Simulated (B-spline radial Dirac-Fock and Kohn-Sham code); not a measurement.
## The Ge-like isoelectronic sequence (32 electrons), Z = 96 to 110

The computed values come from a B-spline atomic structure program: Dirac-Fock energy differences between relaxed states, corrected for Breit and QED terms. Binding energies in eV, tabulated ground configurations ([Ar] 3d10 4s2 4p2 throughout). Correlation energy is missing from these numbers.

```csv
ion,2s,2p3/2,3p1/2,3p3/2,outermost level,NIST ionisation energy
Cm⁶⁴⁺,28567.8,23001.3,9783.9,8630.3,4533.2 (4p),4791 ± 24
Bk⁶⁵⁺,29411.7,23574.7,10089.4,8870.3,4669.7 (4p),4940 ± 30
Cf⁶⁶⁺,30275.3,24155.6,10401.7,9113.8,4808.6 (4p),5100 ± 40
Es⁶⁷⁺,31159.8,24743.9,10721.0,9360.8,4949.8 (4p),5260 ± 40
Fm⁶⁸⁺,32065.1,25339.7,11047.6,9611.3,5093.5 (4p),5420 ± 50
Md⁶⁹⁺,32992.9,25943.0,11381.6,9865.4,5239.6 (4p),5580 ± 50
No⁷⁰⁺,33943.4,26553.8,11723.2,10123.0,5388.2 (4p),5750 ± 60
Lr⁷¹⁺,34916.4,27172.1,12072.7,10384.2,5539.3 (4p),5920 ± 60
Rf⁷²⁺,35914.5,27797.9,12430.3,10648.9,5693.0 (4p),6100 ± 70
Db⁷³⁺,36937.8,28431.2,12796.3,10917.2,5849.2 (4p),6280 ± 90
Sg⁷⁴⁺,37987.0,29072.1,13171.0,11189.2,6008.1 (4p),6460 ± 90
Bh⁷⁵⁺,39063.2,29720.6,13554.6,11464.7,6169.6 (4p),6650 ± 100
Hs⁷⁶⁺,?,?,?,?,?,?
Mt⁷⁷⁺,41299.1,31040.2,14350.0,12026.7,6500.7 (4p),7030 ± 120
Ds⁷⁸⁺,42460.8,31711.4,14762.5,12313.1,6670.5 (4p),7230 ± 120
```

Task: Fill in the row of Hs⁷⁶⁺.

Result: 2s 40168.0, 2p3/2 30376.5, 3p1/2 13947.6, 3p3/2 11743.9, outermost 6333.8 (4p), NIST 6840 ± 110 eV.

NIST's values are for the lowest levels; a dash marks a value that is missing or belongs to another shell. Their kind here: theoretical. Where a p, d or f shell is open in either ion the computed value averages over both j values and all terms, while the table refers to the lowest levels; that difference holds spin-orbit splitting (largest in heavy or highly charged ions), term energies where several electrons share open shells, and correlation, and it can reach 10 % or more.
